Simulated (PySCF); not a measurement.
**Structure from NMR data**

An unknown has the formula C₆H₈F₄. Its calculated NMR data are:

1H NMR (400 MHz, computed): δ 5.98 (m, 1H), 4.90 (m, 2H), 2.81 (m, 2H), 1.86 (d, 3H).

13C{1H} NMR (computed): δ 143.3 (CH), 138.3 (C), 134.1 (C), 89.5 (CH2), 32.3 (CH2), 16.2 (CH3).

PySCF calculation with geometry: PBE0-D3(BJ)/def2-SVP and CAM-B3LYP/pcSseg-1 with gauge-including orbitals; no relativistic terms, in vacuum, one averaged value for each set of equivalent atoms, single conformer.

References, each an isolated molecule treated in the same way: TMS for 1H (31.33 ppm) and 13C (182.45 ppm).

Choose the structure that fits.
A. FC/C=C\CCC(F)(F)F
B. C[C@]1(F)C[C@H](C(F)(F)F)C1
C. C[C@]1(F)C[C@@H](C(F)(F)F)C1
D. C/C(=C\CF)CC(F)(F)F
E. C/C=C(/CF)CC(F)(F)F
F. FC/C=C/CCC(F)(F)F

Answers

E. 

- The formula gives 1 degree of unsaturation (no ring in the answer).
- 6 carbon signals for 6 carbons: no two carbons are equivalent.
- Carbon types of the structure: 2 × C, 1 × CH, 2 × CH2, 1 × CH3, which accounts for all hydrogens.
- δC 143.3: alkene CH; as expected for a trigonal carbon in a double bond.
- δC 138.3: fully substituted alkene carbon; an sp2 carbon of a C=C bond.
- δC 134.1: CF3 carbon; 3 electronegative neighbours deshield it.
- δC 89.5: allylic sp3 CH2 bonded to F; the inductive effect lowers its shielding.
- δH 1.86: hydrogen on an allylic methyl carbon; allylic position.

The others: FC/C=C\CCC(F)(F)F would give 5 signals for carbon-bound and other non-exchanging H, not 4; C/C(=C\CF)CC(F)(F)F has carbons computed at 142.2, 139.5, 133.2, 81.1, 48.9, 18.1; FC/C=C/CCC(F)(F)F would give 5 signals for carbon-bound and other non-exchanging H, not 4; C[C@]1(F)C[C@@H](C(F)(F)F)C1 would give 5 carbon signals, not 6; C[C@]1(F)C[C@H](C(F)(F)F)C1 would give 5 carbon signals, not 6.

Splittings by 19F in the carbon and heteronuclear signals aren't shown, as no couplings were computed. Shifts are as computed, not scaled to solution data. Of 1211 compounds with measured shifts, 218 miss one by over three times the rms of a fit or turn the order of signals round; such compounds aren't used in these exercises. Multiplicities follow the n + 1 count of equivalent neighbours, as no J values were calculated; m marks all less simple cases, F and P coupling included.

Timing: 6 timed runs behind this (CAM-B3LYP/pcSseg-1 NMR shielding; inputs of 18 atoms) took 34 to 88 s of wall time each (median 82 s), on one thread of Arm Neoverse N1 or Intel Xeon 6975P-C. The hosts were shared with other jobs.
